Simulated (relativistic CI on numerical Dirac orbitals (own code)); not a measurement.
One change at a time: Cn35+

Base calculation: Dirac-Coulomb-Breit CI, KLI orbitals optimised for each configuration, a model potential for QED, unscaled Slater integrals.

Configurations in the expansion (outside the closed core [Kr] 4d10): 4f14 5s2 5p6 5d9, 4f14 5s2 5p6 5d8 5f, 4f14 5s2 5p5 5d10, 4f14 5s2 5p6 5d8 6s, 4f14 5s2 5p6 5d8 5g, 4f14 5s2 5p5 5d9 5f, 4f14 5s 5p6 5d10, 4f14 5s2 5p6 5d7 5f 6s, 4f14 5s2 5p6 5d8 6p, 4f14 5s2 5p5 5d9 5g, 4f14 5s 5p6 5d9 5f, 4f14 5s2 5p6 5d7 6s 6p, 4f14 5s2 5p6 5d8 6d, 4f14 5s2 5p6 5d7 5f 5g, 4f14 5s2 5p5 5d9 6s, 4f14 5s 5p6 5d9 5g, 4f14 5s2 5p6 5d8 6f, 4f14 5s2 5p6 5d8 7s, 4f14 5s2 5p5 5d9 6p, 4f14 5s2 5p6 5d8 7p, 4f13 5s2 5p6 5d10, 4f14 5p6 5d10 5f, 4f14 5p6 5d10 6p, 4f14 5s2 5p6 5d7 6s2, 4f14 5s2 5p6 5d6 5f 6s2, 4f14 5s2 5p6 5d6 5g 6s2, 4f14 5s2 5p5 5d7 5f 6s2, 4f14 5p6 5d10 6s, 4f14 5p5 5d10 5f 6s, 4f14 5p6 5d10 5g, 4f14 5p5 5d10 5f 5g, 4f14 5p6 5d9 6s2, 4f14 5p6 5d8 5f 6s2, 4f14 5p5 5d10 6s2, 4f14 5p6 5d8 5g 6s2, 4f14 5p5 5d9 5f 6s2. Double excitations out of closed p, d and f shells are left out; levels of such configurations are missing from the list, as are those of other unlisted configurations, and high levels can miss mixing partners.

The lowest level and the first level of each name with at least 55 % of one term (blank where a level has no safe partner in the second run):

| Level | Base (cm⁻¹) | Shift (cm⁻¹) |
| --- | --- | --- |
| 4f14 5s2 5p6 5d9 2D_5/2 | 0 | 0 |
| 4f14 5s2 5p6 5d9 2D_3/2 | 302670 | -26 |
| 4f14 5s2 5p6 5d8 5f 4I°_15/2 | 1687251 | -1536 |
| 4f14 5s2 5p6 5d8 5f 4H°_13/2 | 1700280 | -1535 |
| 4f14 5s2 5p6 5d8 5f 4F°_3/2 | 1885196 | -1535 |
| 4f14 5s2 5p6 5d8 5f 4I°_11/2 | 1919020 | -1536 |
| 4f14 5s2 5p6 5d8 5f 2K°_13/2 | 1936671 | -1537 |
| 4f14 5s2 5p6 5d8 6s 4F_9/2 | 1955331 | -3112 |
| 4f14 5s2 5p6 5d8 6s 2F_7/2 | 1974370 | -3045 |
| 4f14 5s2 5p6 5d8 5f 2I°_11/2 | 1987004 | -1540 |
| 4f14 5s2 5p6 5d8 5f 4I°_13/2 | 1989828 | -1537 |
| 4f14 5s2 5p6 5d8 5f 2K°_15/2 | 2009907 | -1538 |

At this charge energies of transitions that change n are usually good to better than 1 %, and those within a shell (Δn = 0) to a few per cent.

**Question.** One thing was changed in a second run, which moved the levels as shown. Which?
A. valence Slater integrals scaled by 0.9
B. QED terms removed
C. one mean potential for all configurations
D. configuration mixing switched off
E. Breit term removed

**Answer.** C. One mean potential for all configurations. One potential for all configurations removes the relaxation of the orbitals, which moves whole configurations and changes the integrals a little.

LS names give the leading component of a level, which can be under half, so a name can repeat, a term be missing and a line seem to break the LS rules.

Of two timed runs behind this, the shorter took 12 s of wall time and the longer 14 s, on one thread of Arm Neoverse V1. The hosts were shared with other jobs.
